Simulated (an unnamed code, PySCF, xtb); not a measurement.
Stretching the Cd1–H2 bond in CH4Cd (SMILES [CH3][CdH]) (multiplicity 1 held, fragments rigid). Energies count from the point at 1.682 Å.
Geometry at that point (charge 0, multiplicity 1):
```csv
atom,x (Å),y (Å),z (Å)
Cd,-0.2807,-0.1510,-0.0414
H,-1.7499,-0.9416,-0.2582
C,1.5814,0.8509,0.2333
H,2.0312,0.5593,1.1828
H,1.4329,1.9311,0.2353
H,2.2707,0.5954,-0.5719
```

R- and RO- levels are restricted; in cc, def2 and unpolarised 6-31G sets they are followed outwards from rest. Unrestricted levels (U-) break spin symmetry where that is lower. Active spaces are followed from a long bond inwards. Curves can end on different states.

Frozen-core correlation. Rows in LANL2DZ carry no dispersion term and start afresh at each structure. LANL2DZ brings its own core potentials from Na on.

Run with the unnamed code with Gaussian orbitals; PySCF for LANL2DZ rows; xtb for the GFN methods.  In def2 rows elements past Kr take small-core potentials, without spin–orbit coupling. The GFN methods have no spin term and hold the electronic entropy of 300 K.

```json
[
 {"level": "GFN2-xTB", "energy at R = 5.384 Å (kcal/mol)": "82.01"},
 {"level": "U-HF/LANL2DZ", "energy at R = 5.384 Å (kcal/mol)": "51.69"},
 {"level": "R-HF/def2-TZVPP", "energy at R = 5.384 Å (kcal/mol)": "131.62"},
 {"level": "U-B3LYP/LANL2DZ", "energy at R = 5.384 Å (kcal/mol)": "65.59"},
 {"level": "U-wB97X-V/def2-TZVPP", "energy at R = 5.384 Å (kcal/mol)": "76.95"},
 {"level": "U-MP2/def2-TZVPP", "energy at R = 5.384 Å (kcal/mol)": "70.53"},
 {"level": "U-CCSD/def2-TZVPP", "energy at R = 5.384 Å (kcal/mol)": "…"},
 {"level": "R-CCSD(T)/def2-TZVPP", "energy at R = 5.384 Å (kcal/mol)": "49.27"},
 {"level": "FIC-MRCISD+Q on CASSCF(2,2)/def2-TZVPP", "energy at R = 5.384 Å (kcal/mol)": "…"}
]
```

The R-CCSD(T) value at 5.384 Å is far too low: coupled cluster on a closed-shell reference breaks down and turns over as the bond is pulled apart, so this is a failure of the method and not the bond's true energy.

**Question.** Fill in the missing entries.

**Answer.** 
- U-CCSD/def2-TZVPP, energy at R = 5.384 Å (kcal/mol): 72.12
- FIC-MRCISD+Q on CASSCF(2,2)/def2-TZVPP, energy at R = 5.384 Å (kcal/mol): 73.85

Doubts at one or more of the structures used: a spin-contaminated determinant (U-HF/LANL2DZ, U-B3LYP/LANL2DZ, U-wB97X-V/def2-TZVPP, U-MP2/def2-TZVPP, U-CCSD/def2-TZVPP); a restricted determinant that unrestricted orbitals would lower (R-HF/def2-TZVPP, R-CCSD(T)/def2-TZVPP); other coupled-cluster roots lie near (R-CCSD(T)/def2-TZVPP); T1 above 0.05 (R-CCSD(T)/def2-TZVPP).
